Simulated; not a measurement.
The numbers below are computed, except where a source is named.
Question: Species: Md X. Configuration: [Rn] 5f6. Code: a radial shooting solver on a logarithmic mesh with Libxc functionals. Model: Dirac Kohn-Sham, PBE, spin-unpolarised, spherical densities, point nucleus; open shells fill j = l - 1/2 first.

Spin-orbit splittings of the eigenvalues, e(l+1/2) - e(l-1/2), with zeta = 2 splitting/(2l+1) and mean radii in bohr:

shell  occ.  splitting (eV)  zeta (eV)  <r> j=l-1/2  <r> j=l+1/2
2p        6            6169       4113      0.03875      0.05031
3p        6            1456      970.9       0.1188       0.1395
3d       10               ?          ?       0.1196       0.1255
4p        6           397.6      265.0       0.2711       0.3102
4d       10           70.02      28.01       0.3035       0.3146
4f       14           19.60      5.599       0.2967       0.3019
5p        6           105.6      70.40       0.5691       0.6473
5d       10           16.07      6.427       0.6980       0.7226
5f        6           3.012     0.8605       0.8768       0.8919
6p        6           24.31      16.21        1.198        1.357

Estimate the 3d splitting.

Answer: 276.8 eV (zeta = 110.7 eV).

Timing: the run behind this needed 0.22 s of wall time on one thread (processor not recorded).
